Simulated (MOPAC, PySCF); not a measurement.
[Hf(F)3(OCH3)], neutral singlet in the gas phase. 

Cartesian coordinates (Å):
```xyz
9

Hf     0.1252     0.1332    -0.0842
F      0.1294    -1.6643     0.5878
F      1.8949     0.8673     0.0246
F     -0.4652     0.1389    -1.9100
O     -1.0639     1.1962     0.9661
C     -1.9306     1.9734     1.7384
H     -2.1671     1.4619     2.6868
H     -2.8737     2.1553     1.1958
H     -1.4701     2.9481     1.9734
```
Charge 0, multiplicity 1.

All levels are single points at this geometry (r2SCAN-D4/def2-SVP); Pople sets use spherical d functions. Orbital energies aren't observables, and empty levels follow the basis.

```tsv
level	HOMO (eV)	LUMO (eV)	gap (eV)	dipole (D)	vertical IE, Delta-SCF (eV)
TPSSh-D3(BJ)/def2-TZVP in PySCF	-8.24	-0.73	7.51	2.82	–
B3LYP/6-311+G** (LANL2DZ on Hf) in PySCF	-9.11	-1.03	8.08	3.29	–
B3LYP/6-31G* (LANL2DZ on Hf) in PySCF	-8.68	-0.49	8.18	2.93	11.19
B3LYP/LANL2DZ in PySCF	-8.97	-0.88	8.10	3.65	–
BP86/6-31G* (LANL2DZ on Hf) in PySCF	-7.44	-1.02	6.42	2.87	–
PBE/6-31G* (LANL2DZ on Hf) in PySCF	-7.32	-0.92	6.40	2.85	–
SVWN5/6-31G* (LANL2DZ on Hf) in PySCF	-7.48	-1.21	6.27	3.00	–
HF/6-31G* (LANL2DZ on Hf) in PySCF	-12.96	2.05	15.01	2.99	10.48
PM7 in MOPAC	-12.60	-0.58	12.02	4.42	–
```
